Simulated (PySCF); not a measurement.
A PySCF script (with the pyscf-properties extension) for the NMR shieldings of `[BH3-][P@+](CC)(CC#C)C1CC1`, C8H16BP, on a PBE0-D3(BJ)/def2-SVP geometry:

```python
import basis_set_exchange as bse
import numpy as np
from pyscf import gto, dft
from pyscf.prop import nmr

atoms = """
B     0.725834   -1.289691   -1.908773
P     0.187252   -0.377946   -0.321891
C    -1.631718   -0.219261   -0.211009
C    -2.224050    0.407077    1.041052
C     0.876829    1.337766   -0.324672
C     0.762714    2.080604    0.914763
C     0.675782    2.684093    1.961678
C     0.735799   -1.089813    1.240855
C     0.687924   -2.588039    1.409381
C     2.004656   -1.902452    1.273077
H     1.949943   -1.262560   -1.928731
H     0.244264   -2.414057   -1.844136
H     0.218079   -0.609652   -2.794683
H    -1.996620   -1.250581   -0.353079
H    -1.929263    0.327471   -1.121587
H    -1.896928    1.447515    1.175486
H    -1.939224   -0.151304    1.945565
H    -3.323104    0.401816    0.983865
H     1.936239    1.218074   -0.607909
H     0.390867    1.867720   -1.160805
H     0.606292    3.227803    2.885647
H     0.520598   -0.475194    2.121536
H     0.343507   -3.182032    0.558204
H     0.385204   -2.968211    2.388627
H     2.633462   -1.790067    2.159640
H     2.548246   -2.034946    0.333836
"""
names = dict.fromkeys(["B", "P", "C", "H"], "pcSseg-1")
basis = {el: gto.basis.parse(bse.get_basis(n, elements=[el], fmt="nwchem")) for el, n in names.items()}
mol = gto.M(atom=atoms, basis=basis, charge=0, verbose=0)
mf = dft.RKS(mol, xc="HYB_GGA_XC_WB97X_D")
mf.grids.level = 2
mf.grids.alignment = dft.numint.BLKSIZE   # the property module wants whole blocks of grid points
mf.conv_tol = 1e-9
mf.kernel()

calc = nmr.RKS(mf)   # GIAO
C = mf.mo_coeff
Co = C[:, mf.mo_occ > 0]
resp = mf.gen_response(singlet=True, hermi=2)
def vind(x):   # induced exchange potential for any number of trial vectors
    d = np.einsum("pi,xij,qj->xpq", C, 2 * x.reshape(-1, C.shape[1], Co.shape[1]), Co, optimize=True)
    return np.einsum("xpq,pi,qj->xij", resp(d - d.transpose(0, 2, 1)), C, Co, optimize=True).ravel()
mo1, _ = nmr.rhf.solve_mo1(calc, with_cphf=vind)
sigma = calc.kernel(mo1)
for i, s in enumerate(sigma):   # ppm
    w = np.linalg.eigvalsh((s + s.T) / 2)
    print("%2d %-2s iso %8.1f  s11 %8.1f  s22 %8.1f  s33 %8.1f" % (i, mol.atom_pure_symbol(i), w.mean(), *w))
```

Task: What does it print?

Result: 
```
 0 B  iso    150.4  s11    142.8  s22    150.7  s33    157.8
 1 P  iso    302.4  s11    275.1  s22    308.8  s33    323.3
 2 C  iso    160.8  s11    152.4  s22    155.5  s33    174.5
 3 C  iso    174.7  s11    168.8  s22    173.3  s33    182.0
 4 C  iso    166.8  s11    154.0  s22    164.3  s33    182.0
 5 C  iso    101.8  s11      2.5  s22     10.0  s33    292.8
 6 C  iso    104.9  s11     31.7  s22     34.2  s33    249.0
 7 C  iso    184.7  s11    154.6  s22    178.7  s33    220.9
 8 C  iso    180.8  s11    154.9  s22    177.0  s33    210.5
 9 C  iso    179.8  s11    152.9  s22    176.7  s33    209.7
10 H  iso     31.1  s11     27.4  s22     29.6  s33     36.3
11 H  iso     31.1  s11     27.4  s22     29.7  s33     36.1
12 H  iso     31.0  s11     27.3  s22     29.3  s33     36.2
13 H  iso     29.8  s11     24.8  s22     29.2  s33     35.4
14 H  iso     29.9  s11     24.9  s22     29.0  s33     35.9
15 H  iso     29.5  s11     23.3  s22     30.0  s33     35.3
16 H  iso     30.2  s11     25.2  s22     30.7  s33     34.6
17 H  iso     30.2  s11     24.9  s22     26.9  s33     38.7
18 H  iso     28.9  s11     23.5  s22     28.6  s33     34.6
19 H  iso     29.2  s11     24.0  s22     28.3  s33     35.3
20 H  iso     29.3  s11     23.9  s22     24.3  s33     39.7
21 H  iso     30.2  s11     22.9  s22     28.5  s33     39.2
22 H  iso     30.5  s11     23.8  s22     29.1  s33     38.7
23 H  iso     30.6  s11     24.7  s22     25.8  s33     41.3
24 H  iso     30.6  s11     24.6  s22     25.8  s33     41.4
25 H  iso     30.3  s11     23.3  s22     29.1  s33     38.5
```

These numbers come from an equivalent density-fitted implementation of the same equations, which agrees with the script to about 0.01 ppm for H and up to a few tenths of a ppm for heavy atoms, so last digits may differ.

Task: Turn these shieldings into chemical shifts. Referencing at the same level of theory: 11B (σref 101.61) vs BF3·OEt2; H3PO4 for 31P (σref 307.18); 13C (σref 184.54) and 1H (σref 31.38) against TMS.

Result: Averaging equivalent atoms: B 0: -48.8; P 1: 4.8; C 5: 82.8; C 6: 79.6; C 2: 23.7; C 4: 17.8; C 3: 9.8; C 9: 4.8; C 8: 3.8; C 7: -0.2; H 18: 2.48; H 19: 2.18; H 20: 2.09; H 13: 1.56; H 14: 1.43; H 15/16/17: 1.43; H 21: 1.21; H 25: 1.08; H 22: 0.85; H 24: 0.77; H 23: 0.77; H 10/11/12: 0.34 ppm. Experimental scales use liquid or dissolved standards, which lie at an offset from isolated H3PO4.

Size and cost of the density-fitted run: 257 basis functions, 86 s wall time on 1 thread of an Arm Neoverse V2, shared host; peak memory 1.4 GiB.
